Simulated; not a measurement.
A set of 12 reactions (substitution), with CCSD(T)/CBS values in kJ/mol:

| reaction | ΔE |
| --- | --- |
| `[CH3][AlH][O][SiH2]O` + `[CH3][Al]([NH2])[Cl]` → `C[NH][Al]([CH3])[Cl]` + `O[SiH2][O][AlH2]` | 91.8 |
| `C=C[SiH2]I` + `BNC` → `BN(C)C=C` + `[SiH3]I` | 34.8 |
| `Cc1ccco1` + `[OH][AlH2]` → `C[O][AlH2]` + `c1ccoc1` | 81.7 |
| `CCCCCO` + `N=C[SeH]` → `CC[Se]C=N` + `CCCO` | -12.9 |
| `C=CCB(F)F` + `C=CN[SiH3]` → `C=CCN([SiH3])C=C` + `FBF` | 66.3 |
| `CCCCC=O` + HBr → `O=CCCBr` + `CC` | 14.9 |
| `CCC(CC)C(C)C` + `CBO` → `CBOCC` + `CCCC(C)C` | 34.6 |
| `C=CSC[SiH3]` + `BN` → `BNC=C` + `[SiH3]CS` | 6.3 |
| `B/C=C(\C)O` + HCl → `C/C(O)=C/Cl` + BH₃ | 100.2 |
| `CO[SiH](C)[SiH3]` + `[OH][SnH2][Br]` → `C[O][SnH2][Br]` + `C[SiH](O)[SiH3]` | 1.4 |
| `CC(C)(C)F` + `[OH][Ti]([OH])([F])[F]` → `C[O][Ti]([OH])([F])[F]` + `CC(C)F` | 57.1 |
| `BOCN` + `O=CO` → `NCOC=O` + `BO` | -3.8 |

Calculated with an electronic-structure code (gas phase, PBE0-D4/def2-TZVP geometries, no zero-point term in ΔE). CCSD(T)/CBS adds triple-zeta CCSD(T) − MP2 to the extrapolated MP2 energy (def2 sets, frozen cores). This one scheme is used for every species. Double bonds are as drawn, so ΔE can hold a change between cis and trans. DFT in def2-TZVPP. B3LYP here is the variant with VWN-RPA as its local correlation; programs differ in this. def2 core potentials past Kr. For Br, I, Se, Sn, Ti outer-core shells are correlated without core-valence functions, which leaves a few kJ/mol of doubt a bond. Scalar relativity is left out up to krypton. Each species was taken in one conformer, which may not be the lowest.

Give the mean, mean absolute and largest difference (level minus CCSD(T)/CBS, kJ/mol) for: r2SCAN-D4, PBE0-D4, B3LYP-D4, B2PLYP, PBE, B3LYP, MP2/def2-TZVPP, SCS-MP2/def2-TZVPP, CCSD/def2-TZVPP, CCSD(T)/def2-TZVPP, HF/def2-QZVPP, MP2/def2-QZVPP, SCS-MP2/def2-QZVPP, MP2/CBS(def2). (Estimate.)

Computed: 
```
             level  mean  mean absolute  largest
         r2SCAN-D4  -0.1            3.7      8.8
           PBE0-D4  -0.4            3.1     -5.6
          B3LYP-D4  -3.2            4.5    -12.6
            B2PLYP  -2.8            4.8    -14.7
               PBE  -2.4            6.6    -17.5
             B3LYP  -4.3            8.1    -26.2
    MP2/def2-TZVPP   0.5            2.7      6.9
SCS-MP2/def2-TZVPP  -2.3            2.6     -5.5
   CCSD/def2-TZVPP  -0.9            2.6     -5.1
CCSD(T)/def2-TZVPP  -1.0            1.8     -3.5
     HF/def2-QZVPP  -5.9           10.7    -31.9
    MP2/def2-QZVPP   1.0            3.0      7.3
SCS-MP2/def2-QZVPP  -1.7            2.0     -4.2
     MP2/CBS(def2)   1.4            3.4      7.9
```

The largest T1 diagnostic in the set is 0.023, for `[OH][Ti]([OH])([F])[F]` (customary mark 0.02).

CCSD(T)/CBS is a level of theory with its own doubt, and the functionals carry their triple-zeta basis error, so these figures describe this set and don't rank the functionals.

Wall-clock times of runs on species here (2 to 26 atoms): PBE0-D4/def2-TZVPP single point (48 runs), 0.2 to 12 s each on 2 to 6 threads, plus one NVIDIA H100 GPU for 7 of the runs; r2SCAN-D4/def2-TZVPP single point (48 runs), 0.6 to 14 s each on 2 to 6 threads, plus one NVIDIA H100 GPU for 7 of the runs; CCSD(T)/def2-TZVPP single point (48 runs), 0.25 s to 6.3 min each on 2 to 6 threads, plus one NVIDIA H100 GPU for 10 of the runs; PBE0-D4/def2-TZVP vibrational analysis (37 runs), 1.5 s to 5 min each on 2 to 4 threads, plus one NVIDIA H100 GPU for 3 of the runs. They ran on various AMD EPYC, Arm Neoverse and Intel Xeon processors (where recorded). Some hosts and some GPUs were shared, so the times are rough. The program was a development build.
